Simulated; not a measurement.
Here is a job for the program.
Input:
```yaml
crystal:
  periodic: [false, false, false]
  atoms:
    - {symbol: C, position_ang: [-0.00000000, 0.00000000, -0.00000000]}
    - {symbol: H, position_ang: [-0.87365336, -0.16709520, -0.66617404]}
    - {symbol: H, position_ang: [0.17676539, 1.08184332, -0.18261405]}
    - {symbol: H, position_ang: [-0.34635576, -0.53666404, 0.90939994]}
    - {symbol: H, position_ang: [1.04324373, -0.37808407, -0.06061185]}
basis:
  gaussian:
    orbitals: 6-31G
total_charge: 1
correlation: {method: sc_nevpt2, electrons: all, active_space: {window: {electrons: 3, orbitals: 5}}}
magnetization: {spin_polarized: false, initial_magnetization: 1}
```

What does this run give for the number of basis functions, SCF-reference <S^2>, total energy?


```json
{
  "number_of_basis_functions": "17",
  "SCF-reference <S^2>": "0.750",
  "total_energy": "-39.820218 Ha"
}
```
